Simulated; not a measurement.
Consider the ligand exchange at a Zr–C bond: `C#[C][Zr]([OH])([F])[Cl]` + `CCO` → `CC[O][Zr]([OH])([F])[Cl]` + `C#C`.

Gas-phase electronic energies from the program, PBE0-D4/def2-TZVP geometries. CCSD(T)/CBS is the MP2 limit (def2-TZVPP, def2-QZVPP) plus CCSD(T) − MP2 in def2-TZVPP, frozen cores. This one scheme is used for every species. Functionals use def2-TZVPP. Elements past krypton have def2 core potentials. For Zr outer-core shells are correlated without core-valence functions, which leaves a few kJ/mol of doubt a bond. Each species was taken in one conformer, which may not be the lowest.

CCSD(T)/CBS gives -120.8 kJ/mol.

(1) Another level gave -113.0 kJ/mol. Which?
A. CAM-B3LYP-D4/def2-TZVPP
B. revPBE-D4/def2-TZVPP
C. BHLYP-D4/def2-TZVPP
D. CCSD(T)/def2-TZVPP

Largest T1 diagnostic among the species: 0.017.

## Answers

(1) B. revPBE-D4 -113.0, CCSD(T)/def2-TZVPP -118.2, BHLYP-D4 -124.3, CAM-B3LYP-D4 -129.4 kJ/mol.

At CCSD(T), def2-SVP lies −13.8 kJ/mol from the extrapolated value and def2-TZVPP +2.6 kJ/mol. Leaving LDA and LC-ωPBE aside and taking each functional with its dispersion term where it has one, the values spread over 16.5 kJ/mol, from CAM-B3LYP-D4 to revPBE-D4. LDA lies −9.8 kJ/mol from PBE without D4. From BLYP to BHLYP (50 % exact exchange), in def2-TZVPP and without D4, ΔE moves by −3.5 kJ/mol.

CCSD(T)/CBS has its own doubt, a few kJ/mol and more with outer-core shells, so smaller differences from it don't rank the levels.

Wall times of runs on species here (4 to 13 atoms): revPBE-D4/def2-TZVPP single point (4 runs), 0.3 to 2.7 s each on 2 to 4 threads, plus one NVIDIA H100 GPU for one of the runs; PBE0-D4/def2-TZVP vibrational analysis (4 runs), 6 s to 2.4 min each on 2 to 4 threads, plus one NVIDIA H100 GPU for one of the runs. They ran on AMD EPYC 7R13 or Arm Neoverse V1 (where recorded). Some hosts and some GPUs were shared, so the times are rough. The program was a development build.
